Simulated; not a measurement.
Total energies of CH3FSeSi, SMILES `FC1[SiH2][Se]1`.

```xyz
7

F    -1.719    0.823   -0.503
C    -0.699    0.487    0.332
Si    0.809   -0.358   -0.347
Se   -0.681   -1.437    0.913
H    -0.677    1.152    1.191
H     0.824   -0.617   -1.802
H     2.143   -0.050    0.216
```

The species carries charge 0 and has multiplicity 1. Correlated methods include outer-core shells of Se, which these sets cover unevenly. Scalar relativity is left out up to krypton. All single points use the PBE0-D4/def2-TZVP geometry. Basis def2-TZVPP.

RPA on PBE orbitals: Hartree–Fock energy of these orbitals -2827.81331 Eh, correlation -1.26640 Eh (frozen core).

```csv
functional,energy without D4 (Eh),D4 term (kJ/mol)
LDA (SPW92),-2825.27516,–
PBE,-2830.19940,-16.1
revPBE,-2830.55072,-46.0
BLYP,-2830.85957,-35.6
r2SCAN,-2830.75168,-3.5
B97M-V,-2830.30349,–
B3LYP,-2830.90724,-26.5
r2SCANh,-2830.73857,-3.8
r2SCAN0,-2830.72026,-4.2
HSE06 (plane-wave form),-2830.29513,-12.6
LC-ωPBE,-2830.34600,–
ωB97M-V,-2830.65201,–
B2PLYP,-2830.26238,–
PBE-QIDH,-2829.88134,–
```

Question: Give the same for PBE0, BHLYP, CAM-B3LYP, ωB97X-V. (Best estimate.)

Answer: the program gave:
```json
{"functional": "PBE0", "energy without D4 (Eh)": "-2830.30468", "D4 term (kJ/mol)": "-13.5"}
{"functional": "BHLYP", "energy without D4 (Eh)": "-2830.77233", "D4 term (kJ/mol)": "-22.1"}
{"functional": "CAM-B3LYP", "energy without D4 (Eh)": "-2830.93231", "D4 term (kJ/mol)": "-13.8"}
{"functional": "ωB97X-V", "energy without D4 (Eh)": "-2830.53778", "D4 term (kJ/mol)": "–"}
```

B3LYP takes the VWN-RPA correlation (the form of Gaussian; ORCA's B3LYP/G). HSE06 is the plane-wave form, built on full-range PBE exchange. The double hybrids freeze the cores in their second-order part.

LC-ωPBE has ω = 0.4 bohr⁻¹.

Wall-clock times of runs on this molecule (7 atoms): LC-wPBE/def2-TZVPP single point, 2.7 s; PBE0-D4/def2-TZVPP single point, 3.2 s; wB97X-V/def2-TZVPP single point, 8 s; wB97M-V/def2-TZVPP single point, 11 s; PBE0-D4/def2-TZVP relaxation, 25 s; PBE0-D4/def2-TZVP vibrational analysis, 1.7 min. They ran on 2 threads of AMD EPYC 7B13. The hosts were shared, and the program was a development build.
